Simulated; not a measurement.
Values are calculated unless marked as measured or tabulated.
All-electron atom: Md5+ in [Rn] 5f9 7s1 (not the ground configuration). Code: a radial shooting solver on a logarithmic mesh with Libxc functionals. Model: scalar-relativistic Kohn-Sham, PBEsol, spin-polarised, spherical densities, point nucleus; open shells are filled with parallel spins first (spin-orbit coupling, left out, can overturn this in heavy ions).

Normalised radial functions P(r) = r R(r), r in bohr:

r,6s down,6p up,7s down
0.0009146,0.0948,0.0032,0.0451
0.001249,0.1117,0.0052,0.0532
0.001693,0.1287,0.0083,0.0613
0.002295,0.1446,0.0132,0.0688
0.00311,0.1566,0.0210,0.0745
0.004215,0.1602,0.0329,0.0763
0.005759,0.1488,0.0513,0.0708
0.007805,0.1154,0.0770,0.0549
0.01058,0.0537,0.1113,0.0255
0.01434,-0.0366,0.1518,-0.0175
0.01943,-0.1409,0.1893,-0.0671
0.02633,-0.2215,0.2035,-0.1054
0.03597,-0.2167,0.1617,-0.1030
0.04875,-0.0764,0.0403,-0.0361
0.06607,0.1638,-0.1403,0.0783
0.08954,0.3257,-0.2722,0.1548
0.1214,0.1801,-0.1943,0.0844
0.1658,-0.2495,0.1307,-0.1204
0.2247,-0.4417,0.3817,-0.2079
0.3045,-0.0004,0.1706,0.0089
0.4127,0.5915,-0.3708,0.2823
0.5593,0.3986,-0.5250,0.1527
0.7641,-0.5447,0.0881,-0.3054
1.036,-1.1212,0.8269,-0.4177
1.403,-0.9033,0.9971,0.0630
1.902,-0.3905,0.6349,0.6515
2.578,-0.0882,0.2285,0.7598
3.522,-0.0084,0.0395,0.4093
4.773,-0.0003,0.0030,0.1053
6.469,0.0000,0.0001,0.0112

6s down: eigenvalue -130.47 eV, 5 radial nodes at r = 0.0128, 0.0541, 0.140, 0.305, 0.645 bohr, <r> = 1.17 bohr, 90 % of the charge inside 1.65 bohr. 6p up: eigenvalue -90.658 eV, 4 radial nodes at r = 0.0524, 0.149, 0.337, 0.739 bohr, <r> = 1.41 bohr, 90 % of the charge inside 2.00 bohr. 7s down (empty): eigenvalue -46.759 eV, 6 radial nodes at r = 0.0128, 0.0540, 0.139, 0.302, 0.623, 1.36 bohr, <r> = 2.46 bohr, 90 % of the charge inside 3.42 bohr.

Timing: the calculation behind this took 0.41 s on one thread (processor not recorded).
